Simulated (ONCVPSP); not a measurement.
## La (Z = 57): excitation energies, all-electron against ONCV

lanthanum, optimised norm-conserving Vanderbilt (ONCV), made with ONCVPSP 4.0.1 (PBE, scalar-relativistic). Core [Kr] 4d10, reference 5s2 5p6 5d1 6s1 6p1. Waves: 5s+6s: rc 2.90 bohr, ncon 5, nbas 9, qcut 5.4 1/bohr, 2 projectors; 5p+6p: rc 2.85 bohr, ncon 3, nbas 6, qcut 3.9 1/bohr, 2 projectors; 5d: rc 3.15 bohr, ncon 3, nbas 8, qcut 4.6 1/bohr, 2 projectors, debl 1.4 Ha; f scattering state at 0.16 Ha: rc 2.70 bohr, ncon 4, nbas 9, qcut 4.1 1/bohr, 2 projectors, debl 3.25 Ha. Local part: polynomial inside 2.05 bohr (lpopt 5, dvloc0 2 Ha). Core correction: none.

In the f channel the program set the typed energies aside and used -0.200, 3.050 Ha.

Energies are relative to the spin-unpolarised reference configuration 5s2 5p6 5d1 6s1 6p1; without spin polarisation the order of configurations can differ from experiment.

| valence configuration | charge | ΔE all-electron (eV) | error AE − PS (meV) |
| --- | --- | --- | --- |
| 5s2 5p6 5d1 6s2 6p0 | 0 | -2.378 | +0.1 |
| 5s2 5p6 5d1 6s1 6p0 | +1 | 3.589 | -0.9 |
| 5s2 5p6 5d1 6s0 6p0 | +2 | 14.477 | -3.3 |
| 5s2 5p6 5d1.5 6s1.5 6p0 | 0 | -2.030 | -1.0 |

Levels in the configuration 5s2 5p6 5d1 6s1 6p0:

```
level  all-electron (eV)  pseudo (eV)
   5s            -44.743      -44.749
   5p            -28.201      -28.205
   5d             -8.509       -8.508
   6s             -8.344       -8.344
```

Note: ghosts flagged at negative energy: f at -613.4 eV (a further GHOST(-) flag falls on a real empty level of the atom); GHOST(+) flagged for f at 338.5 eV, f at 584.9 eV. A true bound ghost makes a file unfit for plane-wave use.

Cost: the ONCVPSP run behind this took 6 s of wall time on one thread (processor not recorded).
